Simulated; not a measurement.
`C[SiH](O)P` + `O[SiH3]` → `C[SiH](O)O[SiH3]` + PH₃  (cleavage of the Si–P bond)

Isolated molecules relaxed with PBE0-D4/def2-TZVP; ΔE leaves out vibrations. CCSD(T)/CBS is the MP2 limit (def2-TZVPP, def2-QZVPP) plus CCSD(T) − MP2 in def2-TZVPP, frozen cores. This one scheme is used for every species. Functionals use def2-TZVPP. Each species was taken in one conformer, which may not be the lowest.

```tsv
level	ΔE (kJ/mol)
PBE0-D4	-101.9
ωB97X-V	-114.8
```

(1) What does CCSD(T)/CBS give? (Best estimate.)

Largest T1 diagnostic among the species: 0.013.

## Answers

(1) The program gave: -114.9 kJ/mol. The listed levels differ from it by 13.0, 0.1 kJ/mol.

In def2-TZVPP, CCSD(T) changes the Hartree–Fock value by +22.6 kJ/mol (the triples alone add +4.2 kJ/mol) and MP2 changes it by +23.8 kJ/mol. From PBE to PBE0 (25 % exact exchange), in def2-TZVPP and without D4, ΔE moves by −7.8 kJ/mol.

CCSD(T)/CBS has its own doubt, a few kJ/mol and more with outer-core shells, so smaller differences from it don't rank the levels.

Wall times of runs on species here: PBE0-D4/def2-TZVP vibrational analysis (2 runs), 8.5 to 22 s each. They ran on 2 threads (processor not recorded). Development build of the program.
